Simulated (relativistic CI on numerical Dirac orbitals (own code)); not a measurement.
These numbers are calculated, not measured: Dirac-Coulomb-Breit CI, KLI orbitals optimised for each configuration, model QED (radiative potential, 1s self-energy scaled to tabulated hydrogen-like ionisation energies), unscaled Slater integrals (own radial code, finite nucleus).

The strongest absorption lines from the ground level of an ion, among the configurations computed and to levels below about 12600 eV (vacuum wavelength in Å, gf): 0.9923 (0.025), 1.0095 (0.031), 1.1279 (0.047), 1.1678 (0.071), 1.5118 (0.12), 1.6642 (0.27), 5.8748 (0.98), 45.523 (0.054).

Problem. Which ion is it?
A. Og CVIII
B. No XCIV
C. No XCII
D. Rn LXXVI

Solution. C. No XCII has 11 electrons and the ground level 3s 2S_1/2; the strongest line goes to 3p 2P°_3/2. The pattern of lines fixes the number of electrons, and along that sequence the line energies rise steadily with the charge (about as its square where n changes within one kind of shell, about linearly where n is kept but much faster in heavy ions where fine structure, which grows about as Z⁴, sets the gap, and irregularly where shells cross), which fixes Z. Configurations outside the model, such as inner-shell arrays, can give stronger lines. At this charge energies of transitions that change n are usually good to better than 1 %, and those within a shell (Δn = 0) to a few per cent.

Timing: the run behind this needed 0.41 s on one thread (processor not recorded).
